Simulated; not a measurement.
Task: All-electron atom: the einsteinium ion Es3+ in [Rn] 5f(up 5, down 5) (spins set by hand, not the high-spin state). Calculated with a radial shooting solver on a logarithmic mesh with Libxc functionals: non-relativistic Kohn-Sham, BLYP, spin-polarised, spherical densities, point nucleus; relativity is left out, which matters for an element this heavy. Some entries of the table are withheld. Estimate them.

orbital,occ.,eigenvalue (hartree),<r> (bohr),r(max) (bohr)
1s,2,-4300.513,0.01527,0.01014
2s,2,-757.8397,(1),0.05475
2p,6,-735.1268,0.05368,0.04233
3s,2,-196.2474,0.1577,0.1473
3p,6,-184.9473,0.1493,0.1378
3d,10,-163.8213,0.1289,0.1070
4s,2,-52.03433,0.3322,0.3182
4p,6,-46.67782,(2),0.3142
4d,10,-36.64913,(3),0.3006
4f,14,-22.63929,0.3056,0.2512
5s,2,-12.11668,(4),0.6411
5p,6,-9.94130,0.6954,0.6566
5d,10,-6.08092,0.7589,0.6940
6s,2,-2.39100,1.503,1.369
6p,6,-1.77839,1.675,(5)
5f,10,-1.53300,1.015,0.8072

Result: 
(1) 2s <r> (bohr): 0.06371
(2) 4p <r> (bohr): 0.3303
(3) 4d <r> (bohr): 0.3238
(4) 5s <r> (bohr): 0.6716
(5) 6p r(max) (bohr): 1.492

Timing: the run behind this took 0.28 s (wall time) on one thread (processor not recorded).
